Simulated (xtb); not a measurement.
xtb input:

```bash
xtb mol.xyz --gfn 1 --sp --chrg -1 --uhf 0
```
mol.xyz:
```
3

Cu     0.00000000     0.00000000     0.00000000
Br     0.00000000     0.00000000     2.29911170
Br    -0.00000000    -0.00000000    -2.29911170
```

### Question
Which total energy does the run end on?

### Answer
-12.60098 Eh (GFN1-xTB).
